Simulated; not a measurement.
`FC([SiH3])(Cl)Cl` and `[SiH3]C([SiH3])(Cl)Cl` differ in one atom or group.

PBE0-D4/def2-TZVP geometries, multiplicity 1.

```
                                      property  `FC([SiH3])(Cl)Cl`
           HOMO–LUMO gap (PBE/def2-TZVPP) / eV                5.71
          HOMO–LUMO gap (PBE0/def2-TZVPP) / eV                8.07
            LUMO energy (PBE0/def2-TZVPP) / eV               -0.64
             HOMO energy (PBE/def2-TZVPP) / eV               -7.36
size of the dipole moment (PBE/def2-TZVPP) / D                1.49
       HOMO–LUMO gap (ωB97M-V/def2-TZVPP) / eV               12.24
```

(1) Give the same properties after the change, and the shifts. (Estimate.)

Results:

(1) Computed: 
```csv
property,`[SiH3]C([SiH3])(Cl)Cl`,shift
HOMO–LUMO gap (PBE/def2-TZVPP) / eV,4.81,-0.90
HOMO–LUMO gap (PBE0/def2-TZVPP) / eV,7.08,-0.99
LUMO energy (PBE0/def2-TZVPP) / eV,-0.81,-0.17
HOMO energy (PBE/def2-TZVPP) / eV,-6.61,0.75
size of the dipole moment (PBE/def2-TZVPP) / D,1.20,-0.29
HOMO–LUMO gap (ωB97M-V/def2-TZVPP) / eV,11.24,-1.00
```

With PBE0 the HOMO rises by 0.82 eV and the LUMO falls by 0.17 eV, so the gap narrows by about 0.99 eV. PBE moves the HOMO by 0.75 eV and ωB97M-V by 0.82 eV. Dipoles are sizes alone; their direction can turn.

Positive LUMOs are unbound, so they and the gaps depend on the basis.

Wall-clock times of runs on species here (8 to 11 atoms): PBE0-D4/def2-TZVPP single point (2 runs), 2.9 to 5.5 s each; B97M-V/def2-TZVPP single point, 7 s; wB97M-V/def2-TZVPP single point (2 runs), 11 to 18 s each; PBE0-D4/def2-TZVP relaxation (2 runs), 21 to 35 s each; PBE0-D4/def2-TZVP vibrational analysis, 1.7 min. They ran on 4 threads of Arm Neoverse V1. The hosts were shared, so the times are rough. The program was a development build.
